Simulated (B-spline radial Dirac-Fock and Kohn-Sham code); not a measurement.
# Compton profile of Np⁹⁰⁺

System: Np⁹⁰⁺, configuration 1s2 2s1.

Level of theory: the impulse approximation on configuration-average Dirac-Fock orbitals; an atomic code on a B-spline grid. pz is in atomic units of momentum; subshell profiles are per electron, for a selection of subshells; open shells are spread over both j values by their weights.

```csv
pz,J total,J 1s1/2,J 2s1/2
0,0.03941,0.00726,0.0249
1.2,0.03931,0.00726,0.0248
1.4,0.03928,0.00726,0.0248
1.6,0.03924,0.00725,0.0247
1.8,0.03919,0.00725,0.0247
2,0.03914,0.00725,0.0246
2.5,0.03898,0.00725,0.0245
3,0.03880,0.00724,0.0243
4,0.03833,0.00723,0.0239
5,0.03775,0.00721,0.0233
7,0.03625,0.00717,0.0219
10,0.03338,0.00707,0.0192
15,0.02776,0.00685,0.0141
20,0.02232,0.00656,0.00921
30,0.01470,0.00581,0.00308
40,0.01097,0.00497,0.00104
60,0.007358,0.00335,0.000653
100,0.003086,0.00136,0.000372
```

J(0) = 0.03941. The 2s1/2 subshell gives the largest part, 63 %.

Mean momentum ⟨p⟩ by subshell (a.u.): 1s1/2 114, 2s1/2 42.6.

Values without a named source are computed, but for edge energies of neutral atoms, which are taken from tables.
